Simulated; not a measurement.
A set of 12 reactions (group exchange), with CCSD(T)/CBS values in kJ/mol:

| reaction | ΔE |
| --- | --- |
| `[CH3][Ga]([CH3])[SeH]` + `[AlH2][CH2][SiH3]` → `[AlH2][CH2][SiH2][SeH]` + `[CH3][GaH][CH3]` | 24.1 |
| `CO[Si](N)(F)[SiH3]` + `[NH2][GaH2]` → `[NH2][GaH][SiH3]` + `CO[SiH](N)F` | -31.1 |
| `CCC1=C[SiH2]1` + `F[SiH](Cl)S[SiH2]Cl` → `C[Si@@H](Cl)S[Si@@H](F)Cl` + `CC1=C[SiH2]1` | -57.1 |
| `[SiH3][NH][SnH2][SiH3]` + `[CH3][AlH2]` → `[CH3][AlH][SnH2][SiH3]` + `N[SiH3]` | -45.4 |
| `NCC(=O)[SeH]` + `CBC` → `CB(C)CN` + `O=C[SeH]` | -1.6 |
| `N=C(F)CCl` + `C=CC` → `C/C=C/CCl` + `N=CF` | 4.0 |
| `N#C[Si](C#N)(C#N)C#N` + `CO[SiH3]` → `CO[SiH2]C#N` + `N#C[SiH](C#N)C#N` | -43.4 |
| `C[Si](O)(S)BF` + `FCCl` → `FBCF` + `C[Si](O)(S)Cl` | -199.6 |
| `F[SiH2][CH2][SnH2][F]` + `C#N` → `N#[C][SnH2][F]` + `C[SiH2]F` | -17.3 |
| `F[SiH2][SiH2]S` + `NCF` → `FC[SiH2]S` + `N[SiH2]F` | -94.0 |
| `BCOC` + `B[SiH](O)F` → `B[SiH](B)F` + `COCO` | 174.0 |
| `[SiH3]NCS` + `C[SiH](Cl)Cl` → `[SiH3]C[SiH](Cl)Cl` + `NCS` | 46.2 |

Computed with an electronic-structure code on PBE0-D4/def2-TZVP structures; ΔE is electronic, products minus reactants. CCSD(T)/CBS adds triple-zeta CCSD(T) − MP2 to the extrapolated MP2 energy (def2 sets, frozen cores). This one scheme is used for every species. DFT in def2-TZVPP. B3LYP here is the variant with VWN-RPA as its local correlation; programs differ in this. Elements past krypton have def2 core potentials. For Ga, Se, Sn outer-core shells are correlated without core-valence functions, which leaves a few kJ/mol of doubt a bond. Scalar relativity is left out up to krypton. Each species was taken in one conformer, which may not be the lowest. Close contacts that the SMILES don't draw, and that count in the energies: Se···Al 2.70 Å in `[AlH2][CH2][SiH2][SeH]`.

Q: Give the mean, mean absolute and largest difference (level minus CCSD(T)/CBS, kJ/mol) for: PBE-D4, r2SCAN-D4, ωB97M-V, B2PLYP, PBE, r2SCAN, PBE0, B3LYP, HF/def2-TZVPP, SCS-MP2/def2-TZVPP, CCSD/def2-TZVPP, CCSD(T)/def2-TZVPP, HF/def2-QZVPP, HF/CBS(def2). (Estimate.)

A: the program gave:
| level | mean | mean absolute | largest |
| --- | --- | --- | --- |
| PBE-D4 | -0.4 | 9.0 | 23.5 |
| r2SCAN-D4 | -1.0 | 4.0 | 8.4 |
| ωB97M-V | -1.4 | 2.5 | -5.2 |
| B2PLYP | 0.7 | 3.0 | -9.8 |
| PBE | -0.9 | 8.8 | 23.1 |
| r2SCAN | -1.1 | 4.1 | -9.0 |
| PBE0 | -1.6 | 6.2 | 17.1 |
| B3LYP | 0.5 | 5.2 | 13.1 |
| HF/def2-TZVPP | 1.3 | 9.3 | 26.7 |
| SCS-MP2/def2-TZVPP | 1.4 | 4.2 | -7.5 |
| CCSD/def2-TZVPP | 0.3 | 1.9 | 7.5 |
| CCSD(T)/def2-TZVPP | 0.6 | 2.1 | -5.2 |
| HF/def2-QZVPP | 1.4 | 9.8 | 26.2 |
| HF/CBS(def2) | 1.4 | 9.9 | 26.2 |

The largest T1 diagnostic in the set is 0.015, for `N#C[Si](C#N)(C#N)C#N` (customary mark 0.02).

CCSD(T)/CBS is a level of theory with its own doubt, and the functionals carry their triple-zeta basis error, so these figures describe this set and don't rank the functionals.

Wall times of runs on species here (3 to 15 atoms): PBE-D4/def2-TZVPP single point (48 runs), 0.35 to 15 s each on 2 to 4 threads, plus one NVIDIA H100 GPU for 5 of the runs; B97M-V/def2-TZVPP single point (36 runs), 0.85 to 49 s each on 2 to 4 threads, plus one NVIDIA H100 GPU for one of the runs; PBE0-D4/def2-TZVP relaxation (47 runs), 1.3 s to 4.9 min each on 2 to 4 threads, plus one NVIDIA H100 GPU for 6 of the runs; PBE0-D4/def2-TZVP vibrational analysis (36 runs), 3.6 s to 7 min each on 2 to 4 threads, plus one NVIDIA H100 GPU for one of the runs. They ran on various AMD EPYC, Arm Neoverse and Intel Xeon processors (where recorded). Some hosts and some GPUs were shared, so the times are rough. The program was a development build.
